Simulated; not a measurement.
Species: the mendelevium ion Md+. Configuration: [Xe] 4f14 5d10 5f13 6s1.75 6p6 7s1 6d0.25 (fractional occupations, a model configuration). Calculated with a radial shooting solver on a logarithmic mesh with Libxc functionals: non-relativistic Kohn-Sham, LDA (Slater exchange, VWN5 correlation), spin-polarised, spherical densities, point nucleus; open shells are filled with parallel spins first (spin-orbit coupling, left out, can overturn this in heavy ions); relativity is left out, which matters for an element this heavy.

Normalised radial functions P(r) = r R(r), r in bohr:

r	6p down	5f up	6d up
0.001113	0.0012	0.0000	0.0000
0.001533	0.0022	0.0000	0.0000
0.002129	0.0041	0.0000	0.0000
0.002931	0.0074	0.0000	0.0001
0.004037	0.0132	0.0000	0.0002
0.005604	0.0235	0.0000	0.0006
0.007717	0.0400	0.0001	0.0014
0.01071	0.0656	0.0003	0.0035
0.01475	0.0998	0.0009	0.0079
0.02032	0.1379	0.0028	0.0172
0.0282	0.1635	0.0086	0.0353
0.03884	0.1437	0.0241	0.0645
0.05392	0.0441	0.0638	0.1027
0.07425	-0.1165	0.1471	0.1284
0.1023	-0.2262	0.2929	0.1033
0.142	-0.1153	0.4827	-0.0055
0.1955	0.1849	0.5891	-0.1422
0.2692	0.3051	0.4298	-0.1625
0.3737	-0.0499	-0.0904	0.0265
0.5146	-0.4461	-0.7228	0.2453
0.7144	-0.2211	-1.0802	0.2073
0.9839	0.4569	-0.9903	-0.1094
1.355	0.8836	-0.6650	-0.4589
1.881	0.7758	-0.3391	-0.6392
2.59	0.4142	-0.1359	-0.6065
3.567	0.1350	-0.0402	-0.4405
4.952	0.0234	-0.0075	-0.2319
6.819	0.0019	-0.0008	-0.0800
9.466	0.0000	0.0000	-0.0143
13.04	0.0000	0.0000	-0.0012

6p down: eigenvalue -29.803 eV, 4 radial nodes at r = 0.0593, 0.162, 0.362, 0.799 bohr, <r> = 1.70 bohr, 90 % of the charge inside 2.47 bohr. 5f up: eigenvalue -22.270 eV, 1 radial node at r = 0.357 bohr, <r> = 0.994 bohr, 90 % of the charge inside 1.57 bohr. 6d up: eigenvalue -8.478 eV, 3 radial nodes at r = 0.140, 0.361, 0.895 bohr, <r> = 2.73 bohr, 90 % of the charge inside 4.27 bohr.

Timing: the run behind this needed 0.22 s (wall time) on one thread (processor not recorded).
